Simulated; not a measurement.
A set of 12 reactions (group exchange), with CCSD(T)/CBS values in kJ/mol:

| reaction | ΔE |
| --- | --- |
| `OB(O)[O][GeH3]` + `F[SiH]1CO1` → `F[Si]1([GeH3])CO1` + `OB(O)O` | 9.9 |
| `[SiH3]C[SiH2][TeH]` + `C=S` → `[SiH3][TeH]` + `[SiH3]CC=S` | 25.5 |
| `[SiH3]B(Cl)[SeH]` + `BOCO` → `OCOB[SeH]` + `[SiH3]BCl` | 24.7 |
| `F[Si@@H](Cl)[Si@@H](F)Cl` + `C#CCCF` → `FC[SiH](F)Cl` + `C#CC[SiH](F)Cl` | -42.6 |
| `[Br][GaH][Br]` + `CN1C=C1` → `[CH3][Ga]([Br])[Br]` + `C1=CN1` | -68.3 |
| `OC(F)(F)[SiH2]Cl` + `CCNN` → `CCN[SiH2]Cl` + `NC(O)(F)F` | -238.1 |
| `CCCSCC` + `C=CC(=O)OC` → `C=CC(=O)OCCCC` + `CCS` | -10.8 |
| `CBCF` + `BrCI` → `FCC(Br)I` + `BC` | 27.8 |
| `C[O][GeH2][CH3]` + `[CH3][AlH2]` → `[CH3][AlH][GeH2][CH3]` + CH₃OH | 5.2 |
| `BOC(C)=O` + `CCCC(C)=O` → `CCC(C(C)=O)C(C)=O` + `BO` | 2.8 |
| `[SiH3][SbH2]` + `CSC(=O)CCl` → `ClC[SiH2][SbH2]` + `CSC=O` | -17.4 |
| `F[CH2][SnH2][Cl]` + `Cl[Si](Cl)(Cl)Br` → `[Cl][SnH2][Si](Cl)(Cl)Cl` + `FCBr` | 81.0 |

Calculated with an electronic-structure code (gas phase, PBE0-D4/def2-TZVP geometries, no zero-point term in ΔE). CCSD(T)/CBS is the MP2 limit (def2-TZVPP, def2-QZVPP) plus CCSD(T) − MP2 in def2-TZVPP, frozen cores. This one scheme is used for every species. Functionals use def2-TZVPP. def2 core potentials past Kr. For Br, Ga, Ge, I, Sb, Se, Sn, Te outer-core shells are correlated without core-valence functions, which leaves a few kJ/mol of doubt a bond. Scalar relativity is left out up to krypton. One conformer a species, not always the lowest.

Q: Give the mean, mean absolute and largest difference (level minus CCSD(T)/CBS, kJ/mol) for: r2SCAN-D4, PBE0-D4, ωB97M-V, PBE, r2SCAN, PBE0, MP2/def2-TZVPP, SCS-MP2/def2-TZVPP, CCSD(T)/def2-TZVPP, HF/def2-QZVPP, MP2/def2-QZVPP, SCS-MP2/def2-QZVPP, MP2/CBS(def2), CCSD/CBS(def2). (Estimate.)

A: the program gave:
| level | mean | mean absolute | largest |
| --- | --- | --- | --- |
| r2SCAN-D4 | -0.3 | 4.0 | -11.8 |
| PBE0-D4 | -0.9 | 6.5 | -13.8 |
| ωB97M-V | 0.9 | 3.1 | -6.7 |
| PBE | 0.2 | 10.8 | 20.7 |
| r2SCAN | 0.1 | 4.5 | -13.0 |
| PBE0 | -0.1 | 7.9 | -13.3 |
| MP2/def2-TZVPP | -0.5 | 4.7 | -11.8 |
| SCS-MP2/def2-TZVPP | 1.8 | 4.6 | 14.7 |
| CCSD(T)/def2-TZVPP | 0.2 | 2.3 | 5.0 |
| HF/def2-QZVPP | 5.7 | 12.9 | 31.8 |
| MP2/def2-QZVPP | -0.5 | 4.5 | -10.7 |
| SCS-MP2/def2-QZVPP | 1.9 | 4.2 | 12.7 |
| MP2/CBS(def2) | -0.7 | 4.4 | -9.8 |
| CCSD/CBS(def2) | 0.4 | 1.4 | 3.9 |

The largest T1 diagnostic in the set is 0.016, for `C=S` (customary mark 0.02).

CCSD(T)/CBS is a level of theory with its own doubt, and the functionals carry their triple-zeta basis error, so these figures describe this set and don't rank the functionals.

Wall-clock times of runs on species here (4 to 21 atoms): PBE0-D4/def2-TZVPP single point (48 runs), 0.6 to 16 s each on 2 to 5 threads, plus one NVIDIA H100 GPU for 5 of the runs; wB97M-V/def2-TZVPP single point (48 runs), 2.6 to 22 s each on 2 to 5 threads, plus one NVIDIA H100 GPU for 5 of the runs; CCSD(T)/def2-QZVPP single point (9 runs), 5.5 s to 6.2 min each on 2 to 3 threads, plus one NVIDIA H100 GPU for 5 of the runs; PBE0-D4/def2-TZVP vibrational analysis (32 runs), 12 s to 3.3 min each on 2 to 4 threads, plus one NVIDIA H100 GPU for one of the runs. They ran on various AMD EPYC, Arm Neoverse and Intel Xeon processors (where recorded). Some hosts and some GPUs were shared with other jobs. The program was a development build.
